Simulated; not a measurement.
Reactions of BH6NSiTe (`B[Te][SiH2]N`).

Gas-phase electronic energies from the program, PBE0-D4/def2-TZVP geometries. CBS: MP2 limit from def2 TZ/QZ plus the TZ coupled-cluster correction, frozen cores. This one scheme is used for every species. Elements past krypton have def2 core potentials. For Ge, Te outer-core shells are correlated without core-valence functions, which leaves a few kJ/mol of doubt a bond. Scalar relativity is left out up to krypton. One conformer a species, not always the lowest.

Question: Order these by ΔE at CCSD(T)/CBS, lowest first. (Estimate.)
A. `B[Te][SiH2]N` + GeH₄ → `N[SiH2][GeH3]` + `B[TeH]`
B. `B[Te][SiH2]N` + H₂ → `N[SiH2][TeH]` + BH₃
C. `B[Te][SiH2]N` + `C[SiH](N)O` → `B[Si](C)(N)O` + `N[SiH2][TeH]`
D. `B[Te][SiH2]N` + `CN[SiH2]N` → `BN(C)[SiH2]N` + `N[SiH2][TeH]`
E. `B[Te][SiH2]N` + `CC(C)N` → `CC(N)[SiH2]N` + `B[Te]C`

Answer: D (-16.3 kcal/mol), A (+12.0 kcal/mol), B (+14.8 kcal/mol), E (+17.2 kcal/mol), C (+25.2 kcal/mol).

Largest T1 diagnostic: 0.015, for `B[TeH]`.

Wall times of runs on species here: PBE0-D4/def2-TZVP vibrational analysis (12 runs), 0.15 s to 3 min each. They ran on 2 to 4 threads of various AMD EPYC, Arm Neoverse and Intel Xeon processors (where recorded). Some shared hosts; development build.
